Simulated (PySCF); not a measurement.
C4H5Si (SMILES [C]1=C[SiH2]C=C1), doublet, geometry from GFN2-xTB; PySCF with M062X/6-31G, IEF-PCM(methanol).

PySCF was given this input:
```python
from pyscf import gto, scf, dft, solvent

mol = gto.M(
    atom='''
C    -0.99234661    1.09496073   -0.35614038
C     0.28554489    1.34087140   -0.23863688
Si    1.12141884   -0.34667843    0.21898314
C    -0.58504643   -1.15349629    0.16062675
C    -1.51210849   -0.23220329   -0.15114814
H     0.78242154    2.28301249   -0.36732801
H     1.72118786   -0.30964898    1.55102984
H     2.03428825   -0.79977890   -0.82830472
H    -0.84488504   -2.18601106    0.33912658
H    -2.56913654   -0.43487089   -0.24849571
''',
    basis='6-31g',
    spin=1,
    verbose=4,
)

mf = dft.UKS(mol)
mf.xc = 'm062x'
mf = mf.PCM()
mf.with_solvent.method = 'IEF-PCM'
mf.with_solvent.eps = 32.613
mf.kernel()
```

What the program printed (banner, timings and long lists left out):

```
PySCF version 2.14.0

[INPUT] verbose = 4
[INPUT] num. atoms = 10
[INPUT] num. electrons = 43
[INPUT] charge = 0
[INPUT] spin (= nelec alpha-beta = 2S) = 1
[INPUT] symmetry False subgroup None
[INPUT] Mole.unit = angstrom
[INPUT] Symbol           X                Y                Z      unit          X                Y                Z       unit  Magmom
[INPUT]  1 C     -0.992346610000   1.094960730000  -0.356140380000 AA   -1.875263313541   2.069175896854  -0.673007780099 Bohr   0.0
[INPUT]  2 C      0.285544890000   1.340871400000  -0.238636880000 AA    0.539601638369   2.533879714262  -0.450958346421 Bohr   0.0
[INPUT]  3 Si     1.121418840000  -0.346678430000   0.218983140000 AA    2.119174478527  -0.655127285994   0.413818160497 Bohr   0.0
[INPUT]  4 C     -0.585046430000  -1.153496290000   0.160626750000 AA   -1.105577522855  -2.179792073802   0.303540565779 Bohr   0.0
[INPUT]  5 C     -1.512108490000  -0.232203290000  -0.151148140000 AA   -2.857470916730  -0.438800623323  -0.285628588837 Bohr   0.0
[INPUT]  6 H      0.782421540000   2.283012490000  -0.367328010000 AA    1.478562424560   4.314268345061  -0.694149336781 Bohr   0.0
[INPUT]  7 H      1.721187860000  -0.309648980000   1.551029840000 AA    3.252573664326  -0.585151766951   2.931021608628 Bohr   0.0
[INPUT]  8 H      2.034288250000  -0.799778900000  -0.828304720000 AA    3.844247650921  -1.511363081206  -1.565269068485 Bohr   0.0
[INPUT]  9 H     -0.844885040000  -2.186011060000   0.339126580000 AA   -1.596601332342  -4.130962208670   0.640856357760 Bohr   0.0
[INPUT] 10 H     -2.569136540000  -0.434870890000  -0.248495710000 AA   -4.854964437213  -0.821786881646  -0.469588835029 Bohr   0.0

nuclear repulsion = 191.718203283983
number of shells = 37
number of NR pGTOs = 154
number of NR cGTOs = 59
basis = 6-31g
ecp = {}

******** <class 'pyscf.solvent._attach_solvent.PCMUKS'> ********
method = PCMUKS
initial guess = minao
damping factor = 0
level_shift factor = 0
DIIS = <class 'pyscf.scf.diis.CDIIS'>
diis_start_cycle = 1
diis_space = 8
diis_damp = 0
SCF conv_tol = 1e-09
SCF conv_tol_grad = None
SCF max_cycles = 50
direct_scf = True
direct_scf_tol = 1e-13
number electrons alpha = 22  beta = 21
XC library pyscf.dft.libxc version 7.1.2
    S. Lehtola, C. Steigemann, M. J. T. Oliveira, and M. A. L. Marques,  SoftwareX 7, 1–5 (2018)
XC functionals = m062x
    Y. Zhao and D. G. Truhlar,  Theor. Chem. Acc. 120, 215 (2008)
    Y. Zhao and D. G. Truhlar,  Theor. Chem. Acc. 120, 215 (2008)
radial grids:
    Treutler-Ahlrichs [JCP 102, 346 (1995); DOI:10.1063/1.469408] (M4) radial grids

becke partition: Becke, JCP 88, 2547 (1988); DOI:10.1063/1.454033
pruning grids: <function nwchem_prune>
grids dens level: 3
symmetrized grids: False
atomic radii adjust function: <function treutler_atomic_radii_adjust>
small_rho_cutoff = 0
******** <class 'pyscf.solvent.pcm.PCM'> (In testing) ********

WARN: PCM is an experimental feature. It is still in testing.
Features and APIs may be changed in the future.

lebedev_order = 29 (302 grids per sphere)
eps = 32.613
frozen = False
Set gradient conv threshold to 3.16228e-05
tot grids = 124696
PCM E_diel = -0.000263400951385118
Solvent Energy = -0.000263400951385118
init E= -445.503996127756

PCM E_diel = -0.00588608524366645
Solvent Energy = -0.00588608524366645
cycle= 1 E= -444.580957125461  delta_E= 0.923  |g|= 0.178  |ddm|= 2.19
PCM E_diel = -0.00328174128589644
Solvent Energy = -0.00328174128589644
cycle= 2 E= -444.601217877733  delta_E= -0.0203  |g|= 0.121  |ddm|= 0.408
PCM E_diel = -0.00361864699678356
Solvent Energy = -0.00361864699678356
cycle= 3 E= -444.610085618055  delta_E= -0.00887  |g|= 0.0385  |ddm|= 0.151
PCM E_diel = -0.00380572135025959
Solvent Energy = -0.00380572135025959
cycle= 4 E= -444.611441768937  delta_E= -0.00136  |g|= 0.021  |ddm|= 0.0813
PCM E_diel = -0.00345950641409013
Solvent Energy = -0.00345950641409013
cycle= 5 E= -444.611936164562  delta_E= -0.000494  |g|= 0.00698  |ddm|= 0.0331
PCM E_diel = -0.00342004199979322
Solvent Energy = -0.00342004199979322
cycle= 6 E= -444.612095340601  delta_E= -0.000159  |g|= 0.00269  |ddm|= 0.0255
PCM E_diel = -0.00338003956679401
Solvent Energy = -0.00338003956679401
cycle= 7 E= -444.612123532271  delta_E= -2.82e-05  |g|= 0.00121  |ddm|= 0.0117
PCM E_diel = -0.00337314107675978
Solvent Energy = -0.00337314107675978
cycle= 8 E= -444.612130831827  delta_E= -7.3e-06  |g|= 0.000733  |ddm|= 0.00523
PCM E_diel = -0.00337346469415128
Solvent Energy = -0.00337346469415128
cycle= 9 E= -444.612133673813  delta_E= -2.84e-06  |g|= 0.000423  |ddm|= 0.00353
PCM E_diel = -0.00337207898376342
Solvent Energy = -0.00337207898376342
cycle= 10 E= -444.612134563844  delta_E= -8.9e-07  |g|= 0.000173  |ddm|= 0.00259
PCM E_diel = -0.0033722288631455
Solvent Energy = -0.0033722288631455
cycle= 11 E= -444.612134625956  delta_E= -6.21e-08  |g|= 0.000114  |ddm|= 0.000502
PCM E_diel = -0.00337241430515078
Solvent Energy = -0.00337241430515078
cycle= 12 E= -444.612134654073  delta_E= -2.81e-08  |g|= 3.3e-05  |ddm|= 0.000373
PCM E_diel = -0.0033723626507086
Solvent Energy = -0.0033723626507086
cycle= 13 E= -444.612134658851  delta_E= -4.78e-09  |g|= 1.05e-05  |ddm|= 0.000157
PCM E_diel = -0.00337224504077112
Solvent Energy = -0.00337224504077112
cycle= 14 E= -444.612134659181  delta_E= -3.3e-10  |g|= 5.38e-06  |ddm|= 4.47e-05
PCM E_diel = -0.00337233914508101
Solvent Energy = -0.00337233914508101
Extra cycle  E= -444.612134659206  delta_E= -2.52e-11  |g|= 3.79e-06  |ddm|= 1.3e-05
converged SCF energy = -444.612134659206  <S^2> = 0.76465128  2S+1 = 2.014598
```
